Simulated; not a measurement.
Input: A basis named .json is the Basis Set Exchange file of that set.

Input:
```yaml
crystal:
  periodic: [false, false, false]
  atoms:
    - {symbol: Zn, position_ang: [-0.00000000, -0.00000000, -0.79086917]}
    - {symbol: Cl, position_ang: [0.00000000, 0.00000000, 1.39565148]}
basis:
  gaussian:
    orbitals: def2-TZVPPD.json
    fitting: {mean_field: def2-universal-jkfit, correlation: def2-TZVPPD-RIFIT.json}
magnetization: {spin_polarized: true, initial_magnetization: 1}
correlation: {method: mp2, electrons: outside_noble_gas}
```

What final total energy does it print?

-2238.02229 Eh (RI-MP2/def2-TZVPPD). The basis has 118 functions.
